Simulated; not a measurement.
Fractional charge and spin in the 6p shell of radium: the spin-up occupation runs from 2 to 3 and the spin-down occupation from 2 to 3; the fullest corner is Ra+, [Hg] 7s(up 0.5, down 0.5) 6p(up 3, down 3). All-electron calculation, scalar-relativistic Kohn-Sham, PBE, spin-polarised, spherical densities, finite nucleus; Fermi nuclear charge, rms radius of each element as measured or else 0.836 A^(1/3) + 0.57 fm. Program: a radial shooting solver on a logarithmic mesh with Libxc functionals. Energy (eV) minus the two flat planes that join the four corners (they meet along the diagonal where the two added fractions sum to one electron); zero is where a piecewise linear energy would lie.

\begin{tabular}{lrrrrr}
down \ up & 2 & 2.25 & 2.5 & 2.75 & 3 \\ \hline
2 & 0.000 & -0.936 & -1.243 & -0.929 & 0.000 \\
2.25 & -0.936 & -1.194 & -0.833 & 0.140 & -0.872 \\
2.5 & -1.243 & -0.833 & 0.187 & -0.781 & -1.157 \\
2.75 & -0.929 & 0.140 & -0.781 & -1.113 & -0.863 \\
3 & 0.000 & -0.872 & -1.157 & -0.863 & 0.000 \\
\end{tabular}

Corners above the fullest one (they belong to Ra2+ and the next ion): (up 3, down 2) 26.762 eV, (up 2, down 3) 26.762 eV, (up 2, down 2) 63.882 eV. With half an added electron in each spin the energy lies 0.187 eV from the planes, and with half an added electron in spin up alone -1.243 eV. The planes are only a guide here: the flat-plane condition holds for ground states with one frontier orbital, while this shell lies below other occupied shells, so the corners above the fullest one are inner-hole states and not the ground states of those ions.

Timing: 15 timed runs behind this needed 0.39 to 0.42 s of wall time each (median 0.41 s), on one thread of Arm Neoverse N1. The hosts were shared with other jobs, which can slow a run.
